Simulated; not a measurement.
All-electron atom: the polonium ion Po12+ in [Xe] 4f14 5d4.

Method: non-relativistic Kohn-Sham, PBE, spin-polarised, spherical densities, point nucleus; open shells are filled with parallel spins first (spin-orbit coupling, left out, can overturn this in heavy ions); relativity is left out, which matters for an element this heavy; computed with a radial shooting solver on a logarithmic mesh with Libxc functionals.

Energy parts (eV):
| part | energy |
|---|---|
| total | -561566.78 |
| kinetic | 561451.77 |
| electron-nucleus | -1320232.42 |
| Hartree | 207262.01 |
| exchange-correlation | -10048.15 |

Orbitals (lengths in bohr, moments of r in powers of bohr; r(max) is where P^2 peaks):
orbital,occ.,eigenvalue (eV),r(max)
1s up,1,-83291.08,0.01196
1s down,1,-83291.07,0.01196
2s up,1,-14297.79,0.06487
2s down,1,-14297.03,0.06487
2p up,3,-13790.43,0.05027
2p down,3,-13789.85,0.05027
3s up,1,-3608.936,0.1765
3s down,1,-3608.612,0.1765
3p up,3,-3366.221,0.1657
3p down,3,-3365.898,0.1657
3d up,5,-2913.469,0.1297
3d down,5,-2912.954,0.1297
4s up,1,-983.6573,0.3898
4s down,1,-983.1095,0.3899
4p up,3,-875.8704,0.3877
4p down,3,-875.2722,0.3878
4d up,5,-676.4648,0.3776
4d down,5,-675.7268,0.3777
4f up,7,-404.5428,0.3294
4f down,7,-403.6819,0.3294
5s up,1,-334.8293,0.8245
5s down,1,-330.2750,0.8215
5p up,3,-295.2742,0.8561
5p down,3,-290.5804,0.8530
5d up,4,-226.7978,0.9346
5d down,0,-222.0131,0.9319
6s up,0,-161.1549,1.604
6s down,0,-158.6075,1.610
6p up,0,-145.6860,1.699
6p down,0,-143.3001,1.704

The highest occupied level is 5d up at -226.80 eV. Summed over all electrons, <r^2> = 18.78 bohr^2, which gives a Langevin (diamagnetic) susceptibility term of -14.9 x 10^-6 cm^3/mol.

Timing: the calculation behind this took 0.21 s of wall time on one thread (processor not recorded).
